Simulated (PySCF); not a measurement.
A species of formula C5H9Cl3Si has this rotational fingerprint, computed with PBE0/pcSseg-1 in PySCF (dipole) on a GFN2-xTB geometry, gas phase:

```
Rotational constants : A = 991.4, B = 529.4, C = 427.3 MHz
Dipole components    : |μa| = 1.43 D, |μb| = 0.20 D, |μc| = 0.70 D
Inertial defect      : -281.63 u·Å²
κ                    : -0.64
```

Task: Which structure is it? (One computed conformer of each.)
A. `[CH3:1]/[C:2]([SiH3:3])=[C:4](/[Cl:5])[CH2:6][CH:7]([Cl:8])[Cl:9]` with C2–C4–C6–C7 111°, C4–C6–C7–Cl8 -62°
B. `[Cl:1][CH:2]([Cl:3])[Si@H:4]([Cl:5])[CH2:6][CH:7]1[CH2:8][CH2:9]1` with Cl1–C2–Si4–Cl5 -171°, C2–Si4–C6–C7 -177°, Si4–C6–C7–C8 154°

Result: B. It is ClC(Cl)[Si@H](Cl)CC1CC1, an asymmetric top, point group C1. The candidates at the same level (rigid rotor, commonest isotopes):

| SMILES | A (MHz) | B (MHz) | C (MHz) | μa (D) | μb (D) | μc (D) | Δ (u·Å²) | point group | rotor |
| --- | --- | --- | --- | --- | --- | --- | --- | --- | --- |
| ClC(Cl)[Si@H](Cl)CC1CC1 | 991.4 | 529.4 | 427.3 | 1.43 | 0.20 | 0.70 | -281.63 | C1 | asymmetric top |
| C/C([SiH3])=C(/Cl)CC(Cl)Cl | 1418 | 463.1 | 410.3 | 0.93 | 0.34 | 1.32 | -215.96 | C1 | asymmetric top |

`C/C([SiH3])=C(/Cl)CC(Cl)Cl` has A 43 % too high. No structure here is proved a minimum.

Cost: of two timed runs behind this (PBE0/pcSseg-1 NMR shielding; inputs of 18 atoms), the shorter took 48 s of wall time and the longer 94 s, on one thread of Arm Neoverse N1 or Arm Neoverse V2. The hosts were shared, so the times are rough.
